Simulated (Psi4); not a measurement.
Cl₃Pb, charge -1, singlet, at a GFN2-xTB geometry (such geometries of metal compounds can be far from the true shape) (core potentials on Pb) (a gas-phase anion).

Psi4 was given this input:
```
memory 2 GB

molecule {
-1 1
Pb   -0.00361800    0.00715892    0.42408556
Cl    2.27112670   -0.56342976   -0.65322014
Cl   -0.64852821    2.22612561   -0.72521865
Cl   -1.60514694   -1.69722710   -0.66715038
}

set {
  basis def2-svp
}

energy('pbe0')
print_variables()
```

Q: What number of basis functions does PBE0/def2-SVP (Psi4 1.11) give?

A: 80

Q: Estimate the nuclear repulsion energy that PBE0/def2-SVP returns for this input.

A: 343.6574 Eh

Q: What is the computed total energy (PBE0/def2-SVP)?

A: -1572.831800 Ha
